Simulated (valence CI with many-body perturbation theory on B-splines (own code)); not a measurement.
Hyperfine factors and g values of Lr⁷⁰⁺

Calculated by relativistic CI+MBPT: five valence electrons over a frozen Dirac-Fock core [Ar] 3d10, radial functions for each j: 11 s, 11 p, 10 d, 8 f, 5 g, 2 h, with the one-electron correlation potential Σ1 (screened to all orders), the two-electron term Σ2, the three-electron term Σ3, Breit, model QED; selected single and double excitations, second order for the rest, scaled by the run's own slope (own B-spline code, finite nucleus).

No measured spectrum was set against this ion. As an estimate, large intervals hold to a few tenths of a per cent, small ones and those within an open d or f shell to about a per cent. Among the levels kept, up to 2200 cm⁻¹ of a level comes from second order outside the variational space, and about a tenth of that is noise between levels of different J, which matters for small intervals.

A/g_I is the dipole constant over the nuclear g factor μ/I (μ in nuclear magnetons, uniformly magnetised nucleus), B/Q the quadrupole constant per barn. Both hold the static response of the core; the bare values leave it out. Large factors of s and p1/2 electrons are usually good to 5 to 10 %; those of open d and f shells near neutrality can be off by tens of per cent, and small factors of p3/2, d and f electrons come from cancelling terms and can be off by a factor of two or in sign, in half-filled shells by more. B is blank for J = 1/2, where it vanishes, and for nearly pure S terms. Energies count from the lowest level.

Levels are named by their leading jj configuration (3d3/2^4 stands for four electrons in 3d with j = 3/2), which in mixed levels can hold well under half, so a name can repeat and another be missing. Letters in brackets count levels of one name in rising energy.

| Level | E (× 10³ cm⁻¹) | g | A/g_I (MHz) | A/g_I bare | B/Q (MHz/b) | B/Q bare |
| --- | --- | --- | --- | --- | --- | --- |
| (4s^2 4p1/2^2 4p3/2) J=3/2 | 0.00 | 1.330 | 214000 | 205000 | 478000 | 467000 |
| (4s^2 4p1/2^2 4d3/2) J=3/2 | 2118.2 | 0.783 | 114000 | 115000 | 90000 | 89200 |
| (4s^2 4p1/2^2 4d5/2) J=5/2 | 3122.0 | 1.192 | 42200 | 42900 | 71500 | 70300 |
| (4s^2 4p1/2 4p3/2^2) J=3/2 | 4606.7 | 1.457 | -611000 | -600000 | 20600 | 20100 |
| (4s^2 4p1/2 4p3/2^2) J=5/2 | 4670.8 | 1.187 | 1040000 | 1010000 | -951 | -890 |
| (4s^2 4p1/2 4p3/2^2) J=1/2 | 4762.1 | 0.648 | 4350000 | 4250000 |  |  |
| (4s^2 4p1/2^2 4f5/2) J=5/2 | 5409.8 | 0.845 | 23600 | 26200 | 12700 | 10200 |
| (4s^2 4p1/2^2 4f7/2) J=7/2 | 5723.5 | 1.134 | 13300 | 14800 | 5150 | 854 |
| (4s 4p1/2^2 4p3/2^2) J=5/2 | 6097.5 | 1.458 | 2360000 | 2300000 | 58400 | 57100 |
| (4s 4p1/2^2 4p3/2^2) J=1/2 | 6295.9 | 2.013 | 1.07e+07 | 1.05e+07 |  |  |
| (4s 4p1/2^2 4p3/2^2) J=3/2 | 6309.9 | 1.177 | -1830000 | -1790000 | -39200 | -38400 |
| (4s^2 4p1/2 4p3/2 4d3/2) J=5/2 [a] | 6708.0 | 0.959 | 779000 | 761000 | -43000 | -41500 |
| (4s^2 4p1/2 4p3/2 4d3/2) J=3/2 [a] | 6721.1 | 0.889 | 739000 | 723000 | -285000 | -278000 |
| (4s^2 4p1/2 4p3/2 4d3/2) J=1/2 [a] | 6721.2 | 0.191 | 1860000 | 1830000 |  |  |
| (4s^2 4p1/2 4p3/2 4d3/2) J=7/2 | 6779.4 | 1.010 | 761000 | 743000 | 556000 | 544000 |
| (4s^2 4p1/2 4p3/2 4d3/2) J=5/2 [b] | 6972.2 | 1.140 | -181000 | -176000 | 514000 | 503000 |
| (4s^2 4p1/2 4p3/2 4d3/2) J=3/2 [b] | 7004.7 | 1.186 | -825 | -2170 | 39800 | 38200 |
| (4s^2 4p1/2 4p3/2 4d3/2) J=1/2 [b] | 7013.3 | 1.674 | 1640000 | 1590000 |  |  |
| (4s^2 4p1/2 4p3/2 4d5/2) J=7/2 [a] | 7610.6 | 1.304 | -364000 | -356000 | 521000 | 509000 |
| (4s^2 4p1/2 4p3/2 4d5/2) J=9/2 | 7687.2 | 1.177 | 577000 | 564000 | 544000 | 532000 |
| (4s^2 4p1/2 4p3/2 4d5/2) J=3/2 [a] | 7703.9 | 1.322 | -790000 | -770000 | -192000 | -188000 |
| (4s^2 4p1/2 4p3/2 4d5/2) J=5/2 [a] | 7728.8 | 1.105 | 855000 | 836000 | -349000 | -341000 |
| (4s^2 4p1/2 4p3/2 4d5/2) J=5/2 [b] | 7845.1 | 1.293 | -418000 | -408000 | -8680 | -8190 |
| (4s^2 4p1/2 4p3/2 4d5/2) J=7/2 [b] | 7868.5 | 1.134 | 698000 | 682000 | -40800 | -39500 |
| (4s^2 4p1/2 4p3/2 4d5/2) J=3/2 [b] | 7901.9 | 0.936 | 1370000 | 1340000 | 48000 | 47000 |
| (4s^2 4p1/2 4p3/2 4d5/2) J=1/2 | 7917.5 | 1.216 | -1440000 | -1400000 |  |  |
| (4s 4p1/2^2 4p3/2 4d3/2) J=5/2 [a] | 8190.0 | 1.240 | 1790000 | 1750000 | 162000 | 158000 |
| (4s 4p1/2^2 4p3/2 4d3/2) J=3/2 [a] | 8197.0 | 1.245 | 871000 | 847000 | 7720 | 6870 |
| (4s 4p1/2^2 4p3/2 4d3/2) J=1/2 [a] | 8202.1 | 2.288 | 5790000 | 5640000 |  |  |
| (4s 4p1/2^2 4p3/2 4d3/2) J=7/2 | 8261.5 | 1.217 | 1720000 | 1680000 | 547000 | 536000 |
| (4s 4p1/2^2 4p3/2 4d3/2) J=3/2 [b] | 8380.2 | 1.004 | 893000 | 871000 | -256000 | -250000 |
| (4s 4p1/2^2 4p3/2 4d3/2) J=5/2 [b] | 8440.7 | 0.924 | -808000 | -788000 | 326000 | 320000 |
| (4s 4p1/2^2 4p3/2 4d3/2) J=1/2 [b] | 8450.0 | 0.541 | 1820000 | 1780000 |  |  |
| (4s^2 4p1/2 4d3/2^2) J=5/2 | 8878.2 | 0.758 | 913000 | 894000 | 31600 | 30900 |
| (4s 4p1/2^2 4p3/2 4d5/2) J=9/2 | 9075.5 | 1.331 | 1330000 | 1290000 | 546000 | 534000 |
| (4s^2 4p1/2 4d3/2^2) J=1/2 | 9117.9 | 0.642 | 4330000 | 4230000 |  |  |
| (4s^2 4p1/2 4d3/2^2) J=3/2 | 9173.7 | 0.811 | -756000 | -734000 | -17300 | -16900 |
| (4s 4p1/2^2 4p3/2 4d5/2) J=5/2 [a] | 9200.1 | 1.364 | 2120000 | 2070000 | -277000 | -270000 |
| (4s 4p1/2^2 4p3/2 4d5/2) J=7/2 [a] | 9260.7 | 1.258 | 643000 | 628000 | 293000 | 287000 |
| (4s 4p1/2^2 4p3/2 4d5/2) J=3/2 [a] | 9281.6 | 1.107 | -1300000 | -1270000 | -269000 | -263000 |

Run time: the calculation behind this took 5.4 min of wall time on one thread of Arm Neoverse V1. The host was shared with other jobs.
